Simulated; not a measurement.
Results of a calculation; reference values are marked as such.
Am XIII, configuration [Hg] 5f1 6p2 (the NIST ground configuration). Level of theory: Dirac Kohn-Sham, PBE, spin-unpolarised, spherical densities, finite nucleus; open shells are shared between the two j in proportion to 2j + 1; Fermi nuclear charge, rms radius 5.9048 fm (a radial shooting solver on a logarithmic mesh with Libxc functionals).

Unscreened Slater integrals over Kohn-Sham orbitals (hartree). Large and small components are both included.

\begin{tabular}{lr}
integral & value \\ \hline
F0(6p3/2,6p3/2) & 0.63239 \\
F2(6p3/2,6p3/2) & 0.34850 \\
F0(6p3/2,5f7/2) & 0.71780 \\
F2(6p3/2,5f7/2) & 0.31887 \\
G2(6p3/2,5f7/2) & 0.16282 \\
G4(6p3/2,5f7/2) & 0.13225 \\
F0(6p3/2,5f5/2) & 0.72007 \\
F2(6p3/2,5f5/2) & 0.31674 \\
G2(6p3/2,5f5/2) & 0.15771 \\
G4(6p3/2,5f5/2) & 0.12883 \\
F0(6p3/2,6p1/2) & 0.65943 \\
G2(6p3/2,6p1/2) & 0.34150 \\
F0(5f7/2,5f7/2) & 0.90901 \\
F2(5f7/2,5f7/2) & 0.47336 \\
F4(5f7/2,5f7/2) & 0.31785 \\
F6(5f7/2,5f7/2) & 0.23680 \\
F0(5f7/2,5f5/2) & 0.91461 \\
F2(5f7/2,5f5/2) & 0.47596 \\
F4(5f7/2,5f5/2) & 0.31951 \\
G2(5f7/2,5f5/2) & 0.47524 \\
G4(5f7/2,5f5/2) & 0.31910 \\
G6(5f7/2,5f5/2) & 0.23772 \\
F0(5f7/2,6p1/2) & 0.76691 \\
G4(5f7/2,6p1/2) & 0.17619 \\
F0(5f5/2,5f5/2) & 0.92035 \\
F2(5f5/2,5f5/2) & 0.47880 \\
F4(5f5/2,5f5/2) & 0.32139 \\
F0(5f5/2,6p1/2) & 0.76972 \\
G2(5f5/2,6p1/2) & 0.22188 \\
F0(6p1/2,6p1/2) & 0.69295 \\
\end{tabular}

Timing: the run behind this needed 0.17 s (wall time) on one thread (processor not recorded).
